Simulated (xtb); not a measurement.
xtb input:

```bash
xtb mol.xyz --gfnff --opt tight --chrg 0 --uhf 0
```
mol.xyz:
```
8

Sc     1.78006656    -0.02596765    -0.00707081
Sc    -1.78006656     0.02596765     0.00707081
Cl     0.02515653     1.72560895    -0.00420409
Cl     2.97813245    -0.03873820     1.92014767
Cl     2.96265020    -0.04792608    -1.94374574
Cl    -0.02515653    -1.72560895     0.00420409
Cl    -2.96265020     0.04792608     1.94374574
Cl    -2.97813245     0.03873820    -1.92014767
```

**Question.** What final total energy does it print?

**Answer.** -0.77359 Eh (GFN-FF).
